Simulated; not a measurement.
Results of a calculation; reference values are marked as such.
Cf58+, configuration [Kr] 4d4 (the NIST ground configuration). Level of theory: scalar-relativistic Kohn-Sham, PBE, spin-polarised, spherical densities, finite nucleus; open shells are filled with parallel spins first (spin-orbit coupling, left out, can overturn this in heavy ions); Fermi nuclear charge, rms radius 5.84 fm (estimated from 0.836 A^(1/3) + 0.57 fm) (a radial shooting solver on a logarithmic mesh with Libxc functionals).

Unscreened Slater integrals over Kohn-Sham orbitals (eV). They are taken over the spin-up orbitals. Empty in this configuration: 5s.

\begin{tabular}{lr}
integral & value \\ \hline
F0(4d,4d) & 86.774 \\
F2(4d,4d) & 44.026 \\
F4(4d,4d) & 30.050 \\
F0(4d,4p) & 86.305 \\
F2(4d,4p) & 43.928 \\
G1(4d,4p) & 54.345 \\
G3(4d,4p) & 34.933 \\
F0(4d,4s) & 88.691 \\
G2(4d,4s) & 44.040 \\
F0(4d,3d) & 110.67 \\
F2(4d,3d) & 33.783 \\
F4(4d,3d) & 17.181 \\
G0(4d,3d) & 10.594 \\
G2(4d,3d) & 13.763 \\
G4(4d,3d) & 10.923 \\
F0(4d,5s) & 62.556 \\
G2(4d,5s) & 7.4352 \\
F0(4p,4p) & 86.133 \\
F2(4p,4p) & 44.566 \\
F0(4p,4s) & 88.421 \\
G1(4p,4s) & 58.767 \\
F0(4p,3d) & 108.87 \\
F2(4p,3d) & 31.966 \\
G1(4p,3d) & 10.289 \\
G3(4p,3d) & 10.495 \\
F0(4p,5s) & 62.455 \\
G1(4p,5s) & 6.6886 \\
F0(4s,4s) & 91.034 \\
F0(4s,3d) & 113.38 \\
G2(4s,3d) & 11.373 \\
F0(4s,5s) & 63.256 \\
G0(4s,5s) & 4.8985 \\
F0(3d,3d) & 196.25 \\
F2(3d,3d) & 100.63 \\
F4(3d,3d) & 64.898 \\
F0(3d,5s) & 71.567 \\
G2(3d,5s) & 3.8209 \\
F0(5s,5s) & 53.120 \\
\end{tabular}

Derived for the open shells (J is the average intra-shell exchange parameter used in DFT+U). 4d: Racah B = F2/49 - 5 F4/441 = 0.5578 eV, C = 35 F4/441 = 2.385 eV, C/B = 4.28, F4/F2 = 0.683, J = (F2 + F4)/14 = 5.291 eV.

Time and hardware: the calculation behind this took 0.21 s on one thread (processor not recorded).
